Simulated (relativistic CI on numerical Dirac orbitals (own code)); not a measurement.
**Rf V: computed level list**

Calculated at this level of theory: Dirac-Coulomb-Breit CI, KLI orbitals optimised for each configuration, model QED (radiative potential, 1s self-energy scaled to tabulated hydrogen-like ionisation energies), valence Slater integrals scaled by 0.85, P86 correlation energy added to each configuration (own radial code, finite nucleus).

Configuration list (outside the closed core [Xe] 4f14 5d10 6s2): 5f14 6p6, 5f13 6p6 6d, 5f13 6p6 7s, 5f14 6p5 6d, 5f13 6p6 5g, 5f13 6p6 7p, 5f14 6p5 6f, 5f14 6p5 7s, 5f13 6p6 8s, 5f13 6p6 7d, 5f13 6p6 6f, 5f13 6p6 8p, 5f14 6p5 7p. Double excitations out of closed p, d and f shells are left out; levels of such configurations are missing from the list, as are those of other unlisted configurations, and high levels can miss mixing partners.

```csv
No.,Configuration,Term,J,E (eV),%,Next component (%),Landé g
1,5f14 6p6,1S,0,0.0000,100,,
2,5f13 6p6 6d,3P°,2,17.5354,81,17 3D°,1.429
3,5f13 6p6 6d,3H°,5,18.2078,53,42 1H°,1.027
4,5f13 6p6 6d,3D°,3,18.6176,48,40 3F°,1.183
5,5f13 6p6 6d,3G°,4,18.8646,39,37 3F°,1.098
6,5f13 6p6 6d,3H°,6,19.3104,100,,1.166
7,5f13 6p6 6d,3P°,1,19.5242,71,18 3D°,1.265
8,5f13 6p6 6d,1D°,2,19.5335,52,24 3D°,1.052
9,5f13 6p6 6d,3F°,4,19.9544,51,29 1G°,1.123
10,5f13 6p6 6d,3D°,3,20.0683,41,38 1F°,1.130
11,5f13 6p6 6d,3G°,5,20.2256,85,15 1H°,1.169
12,5f13 6p6 6d,3H°,4,21.0447,80,18 1G°,0.842
13,5f13 6p6 7s,3F°,4,21.1509,94,3 5f13 6p6 6d 3F°,1.242
14,5f13 6p6 7s,1F°,3,21.2211,52,44 3F°,1.032
15,5f13 6p6 6d,3F°,2,21.3624,47,40 1D°,0.872
16,5f13 6p6 6d,3P°,0,21.4262,99,1 5f14 6p5 6d 3P°,
17,5f13 6p6 6d,3G°,3,21.9770,59,35 1F°,0.861
18,5f13 6p6 6d,3D°,1,22.1270,53,43 1P°,0.733
19,5f13 6p6 6d,1P°,1,22.3052,41,29 3D°,0.993
20,5f13 6p6 6d,3H°,5,22.4203,46,44 1H°,1.035
21,5f13 6p6 6d,3D°,2,22.6014,49,37 3F°,0.974
22,5f13 6p6 6d,3F°,3,22.9239,43,28 3G°,0.994
23,5f13 6p6 6d,3G°,4,23.1180,54,34 1G°,1.040
24,5f13 6p6 7s,3F°,2,24.0292,98,2 5f13 6p6 6d 3F°,0.666
25,5f13 6p6 7s,3F°,3,24.1167,52,44 1F°,1.044
26,5f13 6p6 7p,3D,3,28.3725,61,26 3F,1.220
27,5f13 6p6 7p,3G,4,28.4298,44,34 1G,1.076
28,5f14 6p5 6d,3P°,0,29.0484,99,1 5f13 6p6 6d 3P°,
29,5f14 6p5 6d,3P°,1,29.6945,79,19 3D°,1.307
30,5f14 6p5 6d,3F°,3,30.6587,57,32 1F°,1.082
```

Energies count from the lowest computed level; ° marks odd parity.

The mean weight of the leading LS term, summed over parents, in these 30 levels is 64 %, and that of the leading jj configuration (from the same eigenvectors) 94 %, so jj coupling describes them better and the LS labels are nominal.

At this charge configurations can still be misplaced by up to about 7 % of their energy. Levels and lines within the n = 5 or 6 shells can be off by up to 10 % or somewhat more, and those that change n by about 2 %, since core polarisation is missing. Levels that differ in their count of f electrons can be misplaced by several ten thousand cm⁻¹, since the correlation energy of f electrons is missing or only estimated; rates across such gaps can be off by orders of magnitude.

LS names give the leading component of a level, which can be under half, so a name can repeat, a term be missing and a line seem to break the LS rules.

The calculation behind this needed 1.8 s of wall time on one thread of Arm Neoverse V2. The host was shared with other jobs, which can slow a run.
